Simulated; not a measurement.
Bonds to the group Y in drum (HSn)5(YSn)O6(HCO2)6. All species are isolated molecules in the gas phase. Each species was relaxed from one start; no search for lower structures was made at this level. In the def2 sets, heavy atoms carry core potentials. Strings in code marks are SMILES.

Level of theory: PBE0-D3(BJ)/def2-SVP // PBE-D3(BJ)/def2-SVP.

| species | HOMO–LUMO gap (eV) | LUMO (eV) |
|---|---|---|
| Y = methyl (drum (HSn)5(methylSn)O6(HCO2)6) | 6.36 | -1.72 |
| Y = isopropyl | 5.85 | -1.73 |
| Y = n-butyl (drum (HSn)5(n-butylSn)O6(HCO2)6) | 6.07 | -1.72 |
| Y = tert-butyl | 5.68 | -1.75 |
| Y = allyl (drum (HSn)5(allylSn)O6(HCO2)6) | 5.32 | -1.77 |
| Y = benzyl (drum (HSn)5(benzylSn)O6(HCO2)6) | 4.83 | -1.81 |
